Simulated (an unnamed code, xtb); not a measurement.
Isomers of CH5NOSi in order of energy

9 gas-phase structures of CH5NOSi, from a drawn sample of its isomers (lower ones may exist). Each was relaxed with GFN2-xTB:

A. `C1N[SiH2]O1`, a singlet
B. `CO[Si]N`, a singlet
C. `O[Si@H]1CN1`, a singlet
D. `C=N[SiH2]O`, a singlet
E. `O/C=N/[SiH3]`, a singlet
F. `C/N=[SiH]\O`, a singlet
G. `C/N=[SiH]/O`, a singlet
H. `CN[Si]O`, a singlet
I. `O/C=N\[SiH3]`, a singlet

**Question.** Estimate their order in r2SCAN-D4/def2-SVP energy at these geometries, lowest first.

**Answer.** Calculated order at r2SCAN-D4/def2-SVP: H (0.0), B (1.3), D (7.5), A (15.0), C (16.4), E (18.2), F (19.5), I (20.1), G (21.9) kcal/mol. Less than 1 kcal/mol parts F and I, so the order within that pair means little.

Energies above the lowest of each column, in kcal/mol; the last columns are at PBE0-D4/def2-SVP geometries and were run for some of them only (a dash: not run or not comparable):

```json
{"structure": "H", "GFN2-xTB": "15.1", "HF/STO-3G": "4.8", "r2SCAN-D4/def2-SVP": "0.0", "PBE0-D4/def2-SVP": "0.0", "CCSD(T)/def2-SVP + ΔMP2/def2-TZVPP": "0.0"}
{"structure": "B", "GFN2-xTB": "21.8", "HF/STO-3G": "0.0", "r2SCAN-D4/def2-SVP": "1.3", "PBE0-D4/def2-SVP": "2.0", "CCSD(T)/def2-SVP + ΔMP2/def2-TZVPP": "3.0"}
{"structure": "D", "GFN2-xTB": "8.7", "HF/STO-3G": "23.8", "r2SCAN-D4/def2-SVP": "7.5", "PBE0-D4/def2-SVP": "7.6", "CCSD(T)/def2-SVP + ΔMP2/def2-TZVPP": "3.1"}
{"structure": "A", "GFN2-xTB": "3.2", "HF/STO-3G": "6.6", "r2SCAN-D4/def2-SVP": "15.0", "PBE0-D4/def2-SVP": "13.2", "CCSD(T)/def2-SVP + ΔMP2/def2-TZVPP": "15.1"}
{"structure": "C", "GFN2-xTB": "26.6", "HF/STO-3G": "39.6", "r2SCAN-D4/def2-SVP": "16.4", "PBE0-D4/def2-SVP": "–", "CCSD(T)/def2-SVP + ΔMP2/def2-TZVPP": "–"}
{"structure": "E", "GFN2-xTB": "21.8", "HF/STO-3G": "25.6", "r2SCAN-D4/def2-SVP": "18.2", "PBE0-D4/def2-SVP": "–", "CCSD(T)/def2-SVP + ΔMP2/def2-TZVPP": "–"}
{"structure": "F", "GFN2-xTB": "6.5", "HF/STO-3G": "67.2", "r2SCAN-D4/def2-SVP": "19.5", "PBE0-D4/def2-SVP": "–", "CCSD(T)/def2-SVP + ΔMP2/def2-TZVPP": "–"}
{"structure": "I", "GFN2-xTB": "20.6", "HF/STO-3G": "29.4", "r2SCAN-D4/def2-SVP": "20.1", "PBE0-D4/def2-SVP": "–", "CCSD(T)/def2-SVP + ΔMP2/def2-TZVPP": "–"}
{"structure": "G", "GFN2-xTB": "0.0", "HF/STO-3G": "61.9", "r2SCAN-D4/def2-SVP": "21.9", "PBE0-D4/def2-SVP": "–", "CCSD(T)/def2-SVP + ΔMP2/def2-TZVPP": "–"}
```

CCSD(T)/def2-SVP + ΔMP2/def2-TZVPP puts H lowest of those it was run on; GFN2-xTB picks G, HF/STO-3G picks B. Flexible structures stand in one conformer each, not always the lowest. Frequencies (PBE0-D4/def2-SVP) were run for A, B, D, H alone. ΔMP2 is the change of the MP2 energy from the smaller to the larger basis.

Over these structures GFN2-xTB departs from r2SCAN-D4/def2-SVP by 10.7 kcal/mol on average once a common shift is removed. The r2SCAN-D4/def2-SVP energy: about 1.9 s on a shared host (unnamed code).

Hardware used for the timed runs behind this: 2 threads of Arm Neoverse V2. The machines were shared, and the unnamed code was a development build.
